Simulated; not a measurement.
Reactions of `[AlH2][O]CCCl`.

Calculated with an electronic-structure code (gas phase, PBE0-D4/def2-TZVP geometries, no zero-point term in ΔE). CCSD(T)/CBS is the MP2 limit (def2-TZVPP, def2-QZVPP) plus CCSD(T) − MP2 in def2-TZVPP, frozen cores. This one scheme is used for every species. Functionals use def2-TZVPP. B3LYP here is the variant with VWN-RPA as its local correlation; programs differ in this. Elements past krypton have def2 core potentials. For Ge, I outer-core shells are correlated without core-valence functions, which leaves a few kJ/mol of doubt a bond. Scalar relativity is left out up to krypton. One conformer a species, not always the lowest. Close contacts that the SMILES don't draw, and that count in the energies: S···Al 2.50 Å in `[AlH2][O]CS[SiH3]`.

```json
{"reaction": "`[AlH2][O]CCCl` + `[SiH3]S` → `[AlH2][O]CS[SiH3]` + `CCl`", "ωB97X-V (eV)": "-0.02", "PBE0-D4 (eV)": "-0.15", "PBE-D4 (eV)": "-0.20", "B3LYP-D4 (eV)": "-0.04", "CCSD(T)/CBS(def2) (eV)": "-0.03"}
{"reaction": "`[AlH2][O]CCCl` + HI → `ClCI` + `C[O][AlH2]`", "ωB97X-V (eV)": "0.43", "PBE0-D4 (eV)": "0.39", "PBE-D4 (eV)": "0.32", "B3LYP-D4 (eV)": "0.35", "CCSD(T)/CBS(def2) (eV)": "0.36"}
{"reaction": "`[AlH2][O]CCCl` + HCl → `ClCCCl` + `[OH][AlH2]`", "ωB97X-V (eV)": "-0.24", "PBE0-D4 (eV)": "-0.27", "PBE-D4 (eV)": "-0.28", "B3LYP-D4 (eV)": "-0.24", "CCSD(T)/CBS(def2) (eV)": "-0.29"}
{"reaction": "`[AlH2][O]CCCl` + `[NH2][GeH2][OH]` → `[NH2][GeH]([OH])[CH2]Cl` + `C[O][AlH2]`", "ωB97X-V (eV)": "-0.17", "PBE0-D4 (eV)": "-0.18", "PBE-D4 (eV)": "-0.19", "B3LYP-D4 (eV)": "-0.20", "CCSD(T)/CBS(def2) (eV)": "-0.20"}
```

Largest T1 diagnostic: 0.013, for `[AlH2][O]CS[SiH3]`.

Wall-clock times of runs on species here (2 to 12 atoms): PBE-D4/def2-TZVPP single point (12 runs), 0.25 to 4.7 s each; PBE0-D4/def2-TZVP vibrational analysis (9 runs), 1.5 s to 3.1 min each. They ran on 2 to 4 threads of various AMD EPYC and Arm Neoverse processors (where recorded). Some hosts were shared with other jobs. The program was a development build.
